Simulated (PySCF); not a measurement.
## C₆ coefficients of unlike pairs at PBE0

Calculated with PySCF 2.14 from the dipole response of each species, C₆(A,B) = (3/π) ∫ α_A(iu) α_B(iu) du, in atomic units, from isotropic polarisabilities. For ions this is the dispersion term alone; charge-induced terms of lower order in 1/R come first.

```
species           configuration                                                                                  basis     relativity  α (bohr³)  C₆ (like pair)
    S³⁺       [Ne] 3s2 3p1 (2P)                                                                dyall-av3z (19s12p3d2f)  spin-free X2C      5.321           14.11
    Fr⁺               [Rn] (1S)                                                            aug-cc-pVTZ-X2C (10s9p7d4f)  spin-free X2C      19.75           196.9
   Te³⁺  [Kr] 4d10 5s2 5p1 (2P)  aug-cc-pwCVTZ-DK3 with one added diffuse shell each of s, p, d, f type (11s10p8d5f1g)  spin-free X2C      10.65           56.79
    B³⁺                1s2 (1S)                                                                dyall-acv3z (15s9p4d2f)  spin-free X2C    0.02021        0.002697
```

Q: Estimate C₆ for Te³⁺ with Fr⁺.

A: The integral gives 105.4. The combination rule 2 C_A C_B / (C_A α_B/α_A + C_B α_A/α_B) gives 105.8 and the geometric mean 105.8.

No spin-orbit coupling is included.

The other pairs:

```tsv
pair	C₆
B³⁺, Fr⁺	0.4039
B³⁺, S³⁺	0.1048
Te³⁺, S³⁺	28.13
B³⁺, Te³⁺	0.2409
Fr⁺, S³⁺	52.67
```
